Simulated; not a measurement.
CF₃O₂S, charge -1, singlet, at a GFN2-xTB geometry of the parent state (a state made from the parent by changing its charge) (a gas-phase anion, which may not be bound at this level); the program with HF/STO-3G.

The input:
Input:
```yaml
crystal:
  periodic: [false, false, false]
  atoms:
    - {symbol: O, position_ang: [1.36758155, -1.42971649, 0.04512184]}
    - {symbol: S, position_ang: [1.11087261, -0.06550588, -0.33570225]}
    - {symbol: O, position_ang: [1.64565921, 0.98151974, 0.49480224]}
    - {symbol: C, position_ang: [-0.92708388, 0.11038233, -0.01858333]}
    - {symbol: F, position_ang: [-1.17059469, -0.09972883, 1.25864059]}
    - {symbol: F, position_ang: [-1.31047891, 1.32712247, -0.36763597]}
    - {symbol: F, position_ang: [-1.55419135, -0.78612986, -0.76174425]}
basis:
  gaussian:
    orbitals: STO-3G
hamiltonian:
  xc: hf
total_charge: -1
```

What the program printed (banner, timings and long lists left out):

```
Functional definition: HF
547 factors; integrals over basis functions are off by at most 2.2e-5 eV
mean field evaluation 1: about -23715.1974 eV, gradient 5.3e1 eV
mean field evaluation 2: about -23715.4707 eV, gradient 5.3e1 eV
mean field evaluation 4: about -23726.8512 eV, gradient 3.4e0 eV
mean field evaluation 8: about -23726.9362 eV, gradient 1.0e-1 eV
mean field -23726.93632092 eV, -871.9488270989 hartree, gradient 1.3e-5 eV, S^2 0.000000; 0 other end points of the search recorded, 0 dependent functions left out
reference -23726.93632092 eV, -871.9488270989 hartree; 33, 33 occupied and 6, 6 virtual orbitals, 547 factors
Total energy: -23726.93632092 eV, -871.9488270989 hartree
```
